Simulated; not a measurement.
Trial structure: SbBr3, multiplicity 5.

```xyz
4

Sb    -0.0110     0.0417     1.0086
Br     0.5071    -2.1273    -0.3043
Br     1.5953     1.4862    -0.3367
Br    -2.0914     0.5993    -0.3676
```
Charge 0, spin multiplicity 5.

Describe the outcome of relaxing it with B3LYP (VWN5)/def2-TZVP with def2 ECPs, unrestricted.

After 24 energy evaluations the energy has fallen by 3.35 eV and it ends as a complex of BrSb + Br2 (closest contact Br3···Br4 3.4 Å). Against the intended bonding: No longer counted as bonds: Sb1–Br2 (2.59 → 5.21 Å), Sb1–Br4 (2.56 → 4.12 Å). Newly counted as bonds: Br2–Br4 (3.77 → 2.73 Å). The end point (C1): very flat minimum (lowest mode 7 cm⁻¹; its symmetry is not resolved).

Final geometry:
```xyz
4

Sb     0.9570     0.9938     2.1974
Br    -0.5864    -2.7192    -1.1199
Br     1.1372     1.8828    -0.1764
Br    -1.5079    -0.1574    -0.9011
```

At this level the state lies 4.79 eV above the end found at multiplicity 1. At the end point <S²> = 6.01. Spin–orbit coupling is left out, which matters for heavy atoms. Which piece holds the spin is not read from the run. Bonds are judged by distance (1.2 times the sum of covalent radii, 1.32 for bridging hydrogen, 1.5 where pieces are held stiffly; atoms across a flat four-ring of two O, N, S or halogen bridges, and doubly bridged s-block atoms, are not joined).
